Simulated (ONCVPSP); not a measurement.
**Pseudopotentials across the periodic table**

Generated with ld1.x 7.5 (TM, RRKJ, ultrasoft, PAW), atompaw 4.2 or ONCVPSP 4.0.1. The cutoff is in Ry: for ld1.x and atompaw files where the sum of valence levels is converged to 10 mRy in a Bessel basis, for ONCV files where the hardest occupied wave has 1 mHa per electron of residual kinetic energy. The error is the largest all-electron minus pseudo excitation energy over each file’s own test configurations (ionisations up to +4, promotions, holes and added fractions of an electron), all of which were solved. The labels leave out finer settings (local radius, basis sizes, second energies), which also bear on the numbers. Spin-polarised tests are not counted. The rows are a selection from randomly drawn settings: files with unsolved tests, undetermined cutoffs or missed reference levels are left out.

A true bound ghost makes a file unfit for plane-wave use even where its test errors are small: the radial tests pick states by their node count and pass the ghost by.

```tsv
element	potential	cutoff (Ry)	largest error (meV)	bound ghosts
Ca	ONCV, PBE, scalar-relativistic, rc 1.85/1.85/1.70 (spd), local d, core correction no, reference 3s2 3p6, qcut 6.3/7.6/6.3, projectors 2/2/0	30	-35	none
As	ONCV, LDA (Perdew-Wang 92), scalar-relativistic, rc 1.15/0.90/0.90 (spd), local smoothed, core correction yes, reference 3s2 3p6 3d10 4s2 4p3, qcut 9.5/19.2/17.3, projectors 2/2/3	247	-3.0	none
W	ONCV, LDA (Perdew-Wang 92), fully relativistic, rc 1.75/1.75/2.75 (spd), local smoothed, core correction no, reference 5s2 5p6 5d3, qcut 8.8/9.4/6.3, projectors 2/2/2	49	+22	none
Bi	ONCV, revPBE, scalar-relativistic, rc 1.60/1.85/1.70 (spd), local smoothed, core correction no, reference 5s2 5p6 5d10 6s2 6p3, qcut 6/7/10.4, projectors 2/2/2	59	-171	none
Po	ONCV, PBEsol, scalar-relativistic, rc 1.45/1.85/1.05 (spd), local d, core correction yes, reference 5d10 6s1 6p5, qcut 3.6/4.7/10.2, projectors 2/3/0	144	-188	s, p
Lr	ONCV, LDA (Perdew-Wang 92), non-relativistic, rc 2.10/1.95/1.60/0.80 (spdf), local smoothed, core correction yes, reference 5f14 6s2 6p6 7s2 7p1, qcut 4.4/6.5/6.7/15, projectors 2/2/2/1	233	-7.2	s, p, d
```

(1) Fill in the row for I: ONCV, PBE, scalar-relativistic, rc 1.75/1.75/2.15 (spd), local p, core correction no, reference 5s2 5p5, qcut 3.1/4.2/4.4, projectors 3/0/2.

(2) Fill in the row for Am: ONCV, PBE, scalar-relativistic, rc 1.90/2.95/2.80/1.75 (spdf), local smoothed, core correction yes, reference 5f7 6s2 6p6 7s1.75, qcut 5.7/4.3/3.4/9.5, projectors 2/1/2/1.

(3) Fill in the row for Ge: ONCV, PBE, scalar-relativistic, rc 1.40/2.35 (sp), local smoothed, core correction yes, reference 4s2 4p1.5, qcut 5.2/3.2, projectors 2/1.

Answers

(1) cutoff 86 Ry, largest error -50 meV, bound ghosts: s, d.

(2) cutoff 74 Ry, largest error +356 meV, bound ghosts: none.

(3) cutoff 183 Ry, largest error -55 meV, bound ghosts: s.

Timing: 9 timed runs behind this needed 2.3 to 9 s of wall time each (median 6.2 s), on one thread (processor not recorded).
